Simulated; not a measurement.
Question: Coherent X-ray form factor from a spherical all-electron density. All-electron calculation, scalar-relativistic Kohn-Sham, PBE, spin-polarised, spherical densities, finite nucleus; Fermi nuclear charge, rms radius of each element as measured or else 0.836 A^(1/3) + 0.57 fm. Program: a radial shooting solver on a logarithmic mesh with Libxc functionals.

sin(theta)/lambda (1/angstrom),f0 (electrons)
0.05,58.920
0.1,58.680
0.15,58.283
0.2,57.734
0.25,57.040
0.3,56.207
0.4,54.168
0.5,51.706
0.6,48.922
0.8,42.815
1,36.644
1.25,29.743
1.5,24.294
2,17.653

The species is in the configuration that NIST lists as its ground one. Which atom or ion scatters so?

Answer: The neptunium ion Np34+, [Kr] 4d10 4f13. Extrapolating in s^2 from the first two rows gives f0(0) = 59.0, near the electron count 59; among species with that count, the fall with angle is slower the higher Z, and the table is that of Z = 93.

Timing: the calculation behind this needed 0.18 s of wall time on one thread (processor not recorded).
